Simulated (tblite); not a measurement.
Parent: `[OH:1][SiH:2]1[S:3][CH:4]=[CH:5][S:6]1` with H–O1–Si2–S3 57°, C2H4OS2Si.

Computed geometry: GFN2-xTB, gas phase. One conformer each, not checked by frequencies here.

```tsv
coordinate of the parent	value
O1–Si2	1.612 Å
Si2–S3	2.150 Å
S3–C4	1.750 Å
C4=C5	1.329 Å
C5–S6	1.750 Å
Si2–S6	2.150 Å
O1–Si2–S3	114.7°
O1–Si2–S6	114.7°
S3–Si2–S6	99.0°
Si2–S3–C4	96.7°
S3–C4–C5	123.7°
C4–C5–S6	123.7°
Si2–S6–C5	96.7°
```

How does the shared frame change in `[CH3:1][CH2:2][O:3][Si:4]1([OH:5])[S:6][CH:7]=[CH:8][S:9]1` with C1–C2–O3–Si4 68°, C2–O3–Si4–O5 27°, O3–Si4–O5–H 177°, C4H8O2S2Si? Atoms pair as O1 = O5, Si2 = Si4, S3 = S6, C4 = C7, C5 = C8, S6 = S9 (parent first).

```json
{"parent": "O1–Si2", "relative": "O5–Si4", "value in the relative": "1.627 Å", "change": "+0.015"}
{"parent": "Si2–S3", "relative": "Si4–S6", "value in the relative": "2.154 Å", "change": "+0.004"}
{"parent": "S3–C4", "relative": "S6–C7", "value in the relative": "1.745 Å", "change": "-0.005"}
{"parent": "C4=C5", "relative": "C7=C8", "value in the relative": "1.330 Å", "change": "+0.001"}
{"parent": "C5–S6", "relative": "C8–S9", "value in the relative": "1.745 Å", "change": "-0.005"}
{"parent": "Si2–S6", "relative": "Si4–S9", "value in the relative": "2.140 Å", "change": "-0.010"}
{"parent": "O1–Si2–S3", "relative": "O5–Si4–S6", "value in the relative": "111.2°", "change": "-3.5"}
{"parent": "O1–Si2–S6", "relative": "O5–Si4–S9", "value in the relative": "113.5°", "change": "-1.2"}
{"parent": "S3–Si2–S6", "relative": "S6–Si4–S9", "value in the relative": "100.0°", "change": "+1.0"}
{"parent": "Si2–S3–C4", "relative": "Si4–S6–C7", "value in the relative": "95.8°", "change": "-0.9"}
{"parent": "S3–C4–C5", "relative": "S6–C7–C8", "value in the relative": "124.0°", "change": "+0.3"}
{"parent": "C4–C5–S6", "relative": "C7–C8–S9", "value in the relative": "124.3°", "change": "+0.6"}
{"parent": "Si2–S6–C5", "relative": "Si4–S9–C8", "value in the relative": "95.9°", "change": "-0.8"}
```

Of the parent's bonds, O1–Si2 changes most (+0.015 Å). Bonds of the relative outside the shared frame: C1–C2 1.517, C2–O3 1.412, O3–Si4 1.601 Å. Point group Cs → C1.

How does the shared frame change in `[OH:1][Si:2]1([SH:3])[S:4][CH:5]=[CH:6][S:7]1` with H–O1–Si2–S3 -20°, O1–Si2–S3–H 178°, C2H4OS3Si? Atoms pair as O1 = O1, Si2 = Si2, S3 = S4, C4 = C5, C5 = C6, S6 = S7 (parent first).

```json
{"parent": "O1–Si2", "relative": "O1–Si2", "value in the relative": "1.612 Å", "change": "0.000"}
{"parent": "Si2–S3", "relative": "Si2–S4", "value in the relative": "2.145 Å", "change": "-0.005"}
{"parent": "S3–C4", "relative": "S4–C5", "value in the relative": "1.745 Å", "change": "-0.005"}
{"parent": "C4=C5", "relative": "C5=C6", "value in the relative": "1.329 Å", "change": "0.000"}
{"parent": "C5–S6", "relative": "C6–S7", "value in the relative": "1.744 Å", "change": "-0.006"}
{"parent": "Si2–S6", "relative": "Si2–S7", "value in the relative": "2.154 Å", "change": "+0.004"}
{"parent": "O1–Si2–S3", "relative": "O1–Si2–S4", "value in the relative": "108.2°", "change": "-6.5"}
{"parent": "O1–Si2–S6", "relative": "O1–Si2–S7", "value in the relative": "112.0°", "change": "-2.7"}
{"parent": "S3–Si2–S6", "relative": "S4–Si2–S7", "value in the relative": "100.0°", "change": "+1.0"}
{"parent": "Si2–S3–C4", "relative": "Si2–S4–C5", "value in the relative": "95.6°", "change": "-1.1"}
{"parent": "S3–C4–C5", "relative": "S4–C5–C6", "value in the relative": "124.3°", "change": "+0.6"}
{"parent": "C4–C5–S6", "relative": "C5–C6–S7", "value in the relative": "124.2°", "change": "+0.5"}
{"parent": "Si2–S6–C5", "relative": "Si2–S7–C6", "value in the relative": "95.5°", "change": "-1.2"}
```

Of the parent's bonds, Si2–S3, S3–C4 and C5–S6 change most and about equally (-0.006 to -0.005 Å). Bonds of the relative outside the shared frame: Si2–S3 2.151 Å.

How does the shared frame change in `[O:1]=[C:2]([OH:3])[Si:4]1([OH:5])[S:6][CH:7]=[CH:8][S:9]1` with O1–C2–O3–H 0°, O1–C2–Si4–O5 1°, C2–Si4–O5–H -1°, C3H4O3S2Si? Atoms pair as O1 = O5, Si2 = Si4, S3 = S6, C4 = C7, C5 = C8, S6 = S9 (parent first).

```
   parent   relative  value in the relative  change
   O1–Si2     O5–Si4                1.617 Å  +0.005
   Si2–S3     Si4–S6                2.145 Å  -0.005
    S3–C4      S6–C7                1.747 Å  -0.003
    C4=C5      C7=C8                1.328 Å  -0.001
    C5–S6      C8–S9                1.747 Å  -0.003
   Si2–S6     Si4–S9                2.145 Å  -0.005
O1–Si2–S3  O5–Si4–S6                 111.2°    -3.5
O1–Si2–S6  O5–Si4–S9                 110.9°    -3.8
S3–Si2–S6  S6–Si4–S9                  99.9°    +0.9
Si2–S3–C4  Si4–S6–C7                  95.8°    -0.9
 S3–C4–C5   S6–C7–C8                 124.0°    +0.3
 C4–C5–S6   C7–C8–S9                 124.1°    +0.4
Si2–S6–C5  Si4–S9–C8                  95.8°    -0.9
```

Of the parent's bonds, O1–Si2, Si2–S3 and Si2–S6 change most and about equally (-0.005 to +0.005 Å). Bonds of the relative outside the shared frame: O1=C2 1.207, C2–O3 1.323, C2–Si4 1.915 Å. Point group Cs → Cs.

How does the shared frame change in `[OH:1][Si:2]1([S:3][SiH3:4])[S:5][CH:6]=[CH:7][S:8]1` with H–O1–Si2–S3 -8°, O1–Si2–S3–Si4 -178°, C2H6OS3Si2? Atoms pair as O1 = O1, Si2 = Si2, S3 = S5, C4 = C6, C5 = C7, S6 = S8 (parent first).

```json
{"parent": "O1–Si2", "relative": "O1–Si2", "value in the relative": "1.613 Å", "change": "+0.001"}
{"parent": "Si2–S3", "relative": "Si2–S5", "value in the relative": "2.150 Å", "change": "0.000"}
{"parent": "S3–C4", "relative": "S5–C6", "value in the relative": "1.745 Å", "change": "-0.005"}
{"parent": "C4=C5", "relative": "C6=C7", "value in the relative": "1.329 Å", "change": "0.000"}
{"parent": "C5–S6", "relative": "C7–S8", "value in the relative": "1.744 Å", "change": "-0.006"}
{"parent": "Si2–S6", "relative": "Si2–S8", "value in the relative": "2.154 Å", "change": "+0.004"}
{"parent": "O1–Si2–S3", "relative": "O1–Si2–S5", "value in the relative": "109.2°", "change": "-5.5"}
{"parent": "O1–Si2–S6", "relative": "O1–Si2–S8", "value in the relative": "110.6°", "change": "-4.1"}
{"parent": "S3–Si2–S6", "relative": "S5–Si2–S8", "value in the relative": "99.8°", "change": "+0.8"}
{"parent": "Si2–S3–C4", "relative": "Si2–S5–C6", "value in the relative": "95.8°", "change": "-0.9"}
{"parent": "S3–C4–C5", "relative": "S5–C6–C7", "value in the relative": "124.2°", "change": "+0.5"}
{"parent": "C4–C5–S6", "relative": "C6–C7–S8", "value in the relative": "124.2°", "change": "+0.5"}
{"parent": "Si2–S6–C5", "relative": "Si2–S8–C7", "value in the relative": "95.8°", "change": "-0.9"}
```

Of the parent's bonds, S3–C4 and C5–S6 change most and about equally (-0.006 to -0.005 Å). Bonds of the relative outside the shared frame: Si2–S3 2.139, S3–Si4 2.165 Å.

How does the shared frame change in `[CH3:1][O:2][CH2:3][Si:4]1([OH:5])[S:6][CH:7]=[CH:8][S:9]1` with C1–O2–C3–Si4 180°, O2–C3–Si4–O5 -3°, C3–Si4–O5–H 2°, C3–Si4–S6–C7 129°, Si4–S6–C7–C8 -6°, C7–C8–S9–Si4 6°, C3–Si4–S9–C8 -129°, C4H8O2S2Si? Atoms pair as O1 = O5, Si2 = Si4, S3 = S6, C4 = C7, C5 = C8, S6 = S9 (parent first).

| parent | relative | value in the relative | change |
| --- | --- | --- | --- |
| O1–Si2 | O5–Si4 | 1.617 Å | +0.005 |
| Si2–S3 | Si4–S6 | 2.153 Å | +0.003 |
| S3–C4 | S6–C7 | 1.745 Å | -0.005 |
| C4=C5 | C7=C8 | 1.329 Å | 0.000 |
| C5–S6 | C8–S9 | 1.745 Å | -0.005 |
| Si2–S6 | Si4–S9 | 2.153 Å | +0.003 |
| O1–Si2–S3 | O5–Si4–S6 | 110.0° | -4.7 |
| O1–Si2–S6 | O5–Si4–S9 | 109.6° | -5.1 |
| S3–Si2–S6 | S6–Si4–S9 | 99.2° | +0.2 |
| Si2–S3–C4 | Si4–S6–C7 | 96.0° | -0.7 |
| S3–C4–C5 | S6–C7–C8 | 124.0° | +0.3 |
| C4–C5–S6 | C7–C8–S9 | 124.0° | +0.3 |
| Si2–S6–C5 | Si4–S9–C8 | 96.0° | -0.7 |

Of the parent's bonds, O1–Si2, S3–C4 and C5–S6 change most and about equally (-0.005 to +0.005 Å). Bonds of the relative outside the shared frame: C1–O2 1.407, O2–C3 1.415, C3–Si4 1.906 Å.

Timing: 6 timed runs behind this (GFN2-xTB geometry optimisation; inputs of 10 to 17 atoms) took 0.41 to 3.3 s of wall time each (median 2 s), on one thread of Arm Neoverse N1. The hosts were shared with other jobs.
